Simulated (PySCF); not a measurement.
Species: C2H11PSi2.
Atom-mapped SMILES: `[CH3:1][Si@@H:2]([PH2:3])[CH2:4][SiH3:5]` (hydrogens: H6, H7, H8 on C1; H9 on Si2; H10, H11 on P3; H12, H13 on C4; H14, H15, H16 on Si5)

Cartesian coordinates in Å at the GFN2-xTB level; atoms count from 1:
```xyz
16
C2H11PSi2 angstrom
C     -1.548   -1.229    0.563
Si    -0.809    0.055   -0.630
P     -1.103    2.080    0.312
C      1.061   -0.214   -0.880
Si     2.125   -0.138    0.697
H     -1.306   -2.240    0.252
H     -2.629   -1.146    0.609
H     -1.163   -1.088    1.568
H     -1.489   -0.060   -1.940
H     -2.406    2.230   -0.124
H     -0.604    2.781   -0.772
H      1.214   -1.177   -1.366
H      1.429    0.538   -1.577
H      1.905    1.133    1.386
H      1.779   -1.259    1.575
H      3.537   -0.255    0.316
```

Method: PBE0/pcSseg-1 in PySCF (dipole) on a GFN2-xTB geometry, gas phase.

Take the most abundant isotopes and a rigid rotor. The values belong to one conformer with, in the numbering `[CH3:1][Si@@H:2]([PH2:3])[CH2:4][SiH3:5]`, C1–Si2–P3–H -83° and -175°, C1–Si2–C4–Si5 -59°.

(1) Give the principal moments of inertia and the rotational constants in MHz.

(2) What kind of rotor is it?

(3) What does the inertial defect say?

(4) Give the other two planar moments, Paa and Pbb, and the rms extents of the mass along the axes.

(5) Which lines would a microwave search look for?

(6) Estimate the classical rotational partition function at 25 K, 100 K and 200 K.

## Answers

(1) Ia = 188.67, Ib = 348.43, Ic = 432.52 u·Å²; 505379 MHz·u·Å²/I gives A = 2679, B = 1450, C = 1168 MHz.

(2) An asymmetric top; Ray's κ = -0.627.

(3) Not planar: Δ = Ic − Ia − Ib = -104.58 u·Å². For a rigid frame Δ = −2 Σ m c², so Σ m c² = 52.29 u·Å² lies off the ab plane: 17.18 from hydrogen and 35.11 from heavier atoms. The atom farthest from that plane is 1.85 Å away.

(4) Paa = Σ m a² = (Ib + Ic − Ia)/2 = 296.14 and Pbb = Σ m b² = (Ia + Ic − Ib)/2 = 136.38 u·Å². With the mass M = 122.01 u, the rms extents √(P/M) along a, b and c are 1.56, 1.06, 0.65 Å.

(5) The dipole components are |μa| = 0.03 D, |μb| = 0.97 D, |μc| = 0.95 D. The squared components, which scale the intensities, stand as 0.00 : 1.00 : 0.96 (a : b : c). Some lines, for components of 0.1 D or more:

```
type  branch         J(Ka,Kc)    MHz  lower level (cm⁻¹)
   c       Q  4(2,3) ← 4(1,3)   2793               0.962
   b       R  2(0,2) ← 1(1,1)   3966               0.128
   b       Q  2(2,1) ← 2(1,2)   4531               0.294
   c       Q  3(3,1) ← 3(2,1)   6661               0.714
   b       Q  3(3,0) ← 3(2,1)   6666               0.714
   c       R  2(1,1) ← 1(0,1)   7030               0.087
   b       R  4(0,4) ← 3(1,3)   9386               0.541
   c       Q  4(4,1) ← 4(3,1)   9489               1.289
   b       Q  4(4,0) ← 4(3,1)   9489               1.289
   b       R  2(2,0) ← 1(1,1)   9530               0.128
   c       R  3(2,1) ← 2(1,1)  11751               0.322
   c       R  4(1,3) ← 3(0,3)  13335               0.517
   b       R  4(2,3) ← 3(1,2)  13733               0.597
   c       R  3(3,0) ← 2(2,0)  14689               0.446
   c       R  4(3,1) ← 3(2,1)  17241               0.714
   b       R  4(3,1) ← 3(2,2)  17451               0.707
   c       R  4(4,0) ← 3(3,0)  20065               0.936
```

(6) Point group C1, symmetry number σ = 1; q = (√π/σ)·√((kT/h)³/(ABC)), k/h = 20836.6 MHz/K: 9890 at 25 K, 79100 at 100 K, 224000 at 200 K.

No frequency check. Zero-point vibration and centrifugal distortion are left out. A rigid rotor knows nothing of internal rotation, which can split or shift real lines.

Time: 30 s. Hardware: an Arm Neoverse N1 with one thread (shared host). This is the PBE0/pcSseg-1 job that gave the dipole, with the shieldings it also computed.
